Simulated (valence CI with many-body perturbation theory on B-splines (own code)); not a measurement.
**E1 transitions of Cn XCVIII**

Computed by relativistic CI+MBPT: five valence electrons over a frozen Dirac-Fock core [Ne], a basis of 11 s, 11 p, 10 d, 8 f, 5 g, 2 h functions for each j, with the one-electron correlation potential Σ1 (screened to all orders), the two-electron term Σ2, the three-electron term Σ3, Breit, model QED; selected single and double excitations, second order for the rest, scaled by the run's own slope (own B-spline code, finite nucleus).

The last digits are not significant, and no measured levels were compared; by estimate large intervals hold to a few tenths of a per cent, small ones and those within an open d or f shell to about a per cent. Among the levels kept, up to 4000 cm⁻¹ of a level comes from second order outside the variational space, and about a tenth of that is noise between levels of different J, which matters for small intervals. The start configuration was taken from a lighter ion of the sequence.

Lines 1 to 50 of 563 in falling wavelength, among levels below 7542.9 eV, chosen from the strongest by gf and those to the six lowest levels. Wavelengths and rates use the calculated energies. Electric multipoles are in the length gauge, E1 and E2 with the static RPA response of the core. Weak lines are less certain than strong ones. Lines between different terms over intervals too small for the method are left out, as are lines whose strength nearly cancels. The highest levels of a list are the least certain.

Levels are named by their leading jj configuration (3d3/2^4 stands for four electrons in 3d with j = 3/2), which in mixed levels can hold well under half, so a name can repeat and another be missing. Letters in brackets count levels of one name in rising energy.

```
λ vac (Å)                               Upper                               Lower   A (s⁻¹)  S (a.u.) with core polarisation  S without
    86.22          (3s^2 3p1/2^2 4p1/2) J=1/2             (3s^2 3p1/2^2 4s) J=1/2  3.62e+10                         2.29e-02   2.29e-02
    45.12      (3s 3p1/2^2 3d3/2 3d5/2) J=9/2  (3s^2 3p1/2 3d3/2 3d5/2) J=7/2 [b]  2.54e+10                         1.15e-02   1.17e-02
    42.39      (3s 3p1/2 3p3/2^2 3d3/2) J=9/2          (3s^2 3p3/2^2 3d3/2) J=7/2  3.35e+10                         1.26e-02   1.27e-02
    38.72     (3s 3p1/2 3p3/2^2 3d5/2) J=11/2          (3s^2 3p3/2^2 3d5/2) J=9/2  5.40e+10                         1.86e-02   1.88e-02
    38.32          (3s 3p1/2^2 3p3/2^2) J=5/2          (3s^2 3p1/2 3p3/2^2) J=5/2  2.68e+10                         4.47e-03   4.53e-03
    38.13  (3s 3p1/2 3p3/2^2 3d5/2) J=9/2 [b]          (3s^2 3p3/2^2 3d5/2) J=7/2  5.47e+10                         1.50e-02   1.51e-02
    37.63  (3s^2 3p1/2 3p3/2 3d3/2) J=3/2 [a]          (3s^2 3p1/2 3p3/2^2) J=1/2  5.25e+08                         5.53e-05   5.58e-05
    37.60  (3s 3p1/2 3p3/2^2 3d5/2) J=7/2 [e]      (3s^2 3p3/2^2 3d5/2) J=5/2 [b]  5.25e+10                         1.10e-02   1.12e-02
    37.35          (3s 3p1/2^2 3d5/2^2) J=9/2          (3s^2 3p1/2 3d5/2^2) J=9/2  4.66e+10                         1.20e-02   1.21e-02
    36.70      (3s 3p1/2^2 3p3/2 3d5/2) J=9/2  (3s^2 3p1/2 3p3/2 3d5/2) J=7/2 [a]  6.74e+10                         1.64e-02   1.66e-02
    36.52          (3s 3p1/2^2 3d5/2^2) J=9/2          (3s^2 3p1/2 3d5/2^2) J=7/2  8.51e+10                         2.05e-02   2.07e-02
    36.52          (3s 3p1/2^2 3p3/2^2) J=5/2          (3s^2 3p1/2 3p3/2^2) J=3/2  5.05e+10                         7.28e-03   7.36e-03
    36.15          (3s 3p1/2^2 3p3/2^2) J=1/2          (3s^2 3p1/2 3p3/2^2) J=1/2  4.66e+10                         2.17e-03   2.20e-03
    35.79          (3s 3p1/2^2 3d5/2^2) J=5/2          (3s^2 3p1/2 3d5/2^2) J=3/2  7.48e+10                         1.02e-02   1.03e-02
    35.77       (3p1/2^2 3p3/2 3d3/2^2) J=7/2  (3s 3p1/2 3p3/2 3d3/2^2) J=7/2 [b]  7.58e+10                         1.37e-02   1.39e-02
    35.75  (3s 3p1/2^2 3d3/2 3d5/2) J=7/2 [a]  (3s^2 3p1/2 3d3/2 3d5/2) J=7/2 [a]  5.97e+10                         1.08e-02   1.09e-02
    35.51  (3s 3p1/2^2 3d3/2 3d5/2) J=7/2 [a]  (3s^2 3p1/2 3d3/2 3d5/2) J=5/2 [a]  5.73e+10                         1.01e-02   1.02e-02
    35.44  (3s 3p1/2 3p3/2^2 3d3/2) J=7/2 [c]          (3s^2 3p3/2^2 3d3/2) J=7/2  6.51e+10                         1.14e-02   1.16e-02
    35.17  (3s^2 3p1/2 3p3/2 3d3/2) J=1/2 [a]          (3s^2 3p1/2 3p3/2^2) J=1/2  6.57e+10                         2.82e-03   2.85e-03
    35.00  (3s^2 3p1/2 3p3/2 3d3/2) J=3/2 [b]          (3s^2 3p1/2 3p3/2^2) J=1/2  8.97e+09                         7.59e-04   7.66e-04
    35.00      (3s 3p1/2^2 3d3/2 3d5/2) J=9/2      (3s^2 3p1/2 3d3/2 3d5/2) J=9/2  6.03e+10                         1.27e-02   1.29e-02
    34.68  (3s^2 3p1/2 3p3/2 3d3/2) J=3/2 [a]          (3s^2 3p1/2 3p3/2^2) J=5/2  4.13e+10                         3.40e-03   3.44e-03
    34.26          (3s 3p1/2^2 3d3/2^2) J=3/2          (3s^2 3p1/2 3d3/2^2) J=5/2  1.21e+11                         9.58e-03   9.68e-03
    33.99          (3s 3p1/2^2 3d5/2^2) J=3/2          (3s^2 3p1/2 3d5/2^2) J=5/2  1.18e+11                         9.17e-03   9.28e-03
    33.72   (3p1/2^2 3p3/2 3d3/2^2) J=3/2 [b]  (3s 3p1/2 3p3/2 3d3/2^2) J=5/2 [d]  1.20e+11                         9.06e-03   9.17e-03
    33.52  (3s^2 3p1/2 3p3/2 3d3/2) J=5/2 [a]          (3s^2 3p1/2 3p3/2^2) J=5/2  2.75e+10                         3.06e-03   3.09e-03
    33.44  (3s 3p1/2^2 3d3/2 3d5/2) J=7/2 [b]      (3s^2 3p1/2 3d3/2 3d5/2) J=9/2  1.08e+11                         1.59e-02   1.61e-02
    33.39          (3s 3p1/2^2 3d5/2^2) J=7/2          (3s^2 3p1/2 3d5/2^2) J=9/2  1.16e+11                         1.71e-02   1.73e-02
    33.37  (3s 3p1/2 3p3/2^2 3d5/2) J=9/2 [c]          (3s^2 3p3/2^2 3d5/2) J=9/2  7.05e+10                         1.29e-02   1.31e-02
    33.34          (3s^2 3p1/2 3d3/2^2) J=5/2      (3s^2 3p1/2 3p3/2 3d3/2) J=7/2  9.41e+10                         1.03e-02   1.04e-02
    33.30  (3s^2 3p1/2 3d3/2 3d5/2) J=5/2 [b]  (3s^2 3p1/2 3p3/2 3d5/2) J=7/2 [b]  9.47e+10                         1.03e-02   1.05e-02
    33.19  (3s^2 3p1/2 3p3/2 3d3/2) J=3/2 [a]          (3s^2 3p1/2 3p3/2^2) J=3/2  4.59e+10                         3.32e-03   3.35e-03
    33.08  (3s 3p1/2 3p3/2^2 3d5/2) J=7/2 [c]          (3s^2 3p3/2^2 3d5/2) J=9/2  7.39e+10                         1.06e-02   1.07e-02
    32.84       (3p1/2^2 3p3/2^2 3d3/2) J=5/2  (3s 3p1/2 3p3/2^2 3d3/2) J=7/2 [b]  7.99e+10                         8.37e-03   8.47e-03
    32.43  (3s^2 3p1/2 3p3/2 3d3/2) J=3/2 [b]          (3s^2 3p1/2 3p3/2^2) J=5/2  9.26e+10                         6.23e-03   6.30e-03
    32.36  (3s 3p1/2 3p3/2^2 3d3/2) J=5/2 [e]          (3s^2 3p3/2^2 3d3/2) J=7/2  9.83e+10                         9.86e-03   9.97e-03
    32.34  (3s 3p1/2^2 3p3/2 3d5/2) J=7/2 [b]      (3s^2 3p1/2 3p3/2 3d5/2) J=9/2  1.00e+11                         1.34e-02   1.35e-02
    32.13  (3s^2 3p1/2 3p3/2 3d3/2) J=5/2 [a]          (3s^2 3p1/2 3p3/2^2) J=3/2  2.22e+09                         2.18e-04   2.21e-04
    32.03          (3s 3p1/2^2 3p3/2^2) J=1/2          (3s^2 3p1/2 3p3/2^2) J=3/2  3.54e+08                         1.15e-05   1.16e-05
    31.99      (3s^2 3p1/2 3p3/2 3d3/2) J=7/2          (3s^2 3p1/2 3p3/2^2) J=5/2  8.07e+09                         1.04e-03   1.05e-03
    31.69       (3p1/2^2 3p3/2 3d3/2^2) J=5/2       (3p1/2^2 3p3/2^2 3d3/2) J=7/2  1.50e+11                         1.41e-02   1.42e-02
    31.44       (3p1/2^2 3p3/2^2 3d3/2) J=7/2      (3s 3p1/2 3p3/2^2 3d3/2) J=9/2  1.85e+11                         2.27e-02   2.30e-02
    31.30          (3s^2 3p1/2^2 3d3/2) J=3/2          (3s^2 3p1/2^2 3p3/2) J=3/2  3.37e+10                         2.04e-03   2.06e-03
    31.26  (3s^2 3p1/2 3p3/2 3d3/2) J=1/2 [a]          (3s^2 3p1/2 3p3/2^2) J=3/2  1.72e+10                         5.18e-04   5.23e-04
    31.13  (3s^2 3p1/2 3p3/2 3d3/2) J=3/2 [b]          (3s^2 3p1/2 3p3/2^2) J=3/2  4.63e+08                         2.76e-05   2.82e-05
    30.96       (3p1/2^2 3p3/2 3d3/2^2) J=7/2      (3s 3p1/2 3p3/2 3d3/2^2) J=9/2  1.84e+11                         2.16e-02   2.18e-02
    29.96       (3p1/2^2 3p3/2 3d3/2^2) J=5/2  (3s 3p1/2 3p3/2 3d3/2^2) J=7/2 [a]  1.09e+11                         8.64e-03   8.74e-03
    27.70  (3s^2 3p1/2 3p3/2 3d3/2) J=1/2 [b]          (3s^2 3p1/2 3p3/2^2) J=1/2  8.53e+09                         1.79e-04   1.82e-04
    27.60  (3s^2 3p1/2 3p3/2 3d3/2) J=5/2 [b]          (3s^2 3p1/2 3p3/2^2) J=5/2  9.09e+09                         5.66e-04   5.72e-04
    27.21  (3s^2 3p1/2 3p3/2 3d3/2) J=3/2 [c]          (3s^2 3p1/2 3p3/2^2) J=1/2  4.74e+09                         1.88e-04   1.90e-04
```

Timing: a run of the calculation behind this took 2.8 min on one thread of Arm Neoverse V1. The host was shared with other jobs, which can slow a run.
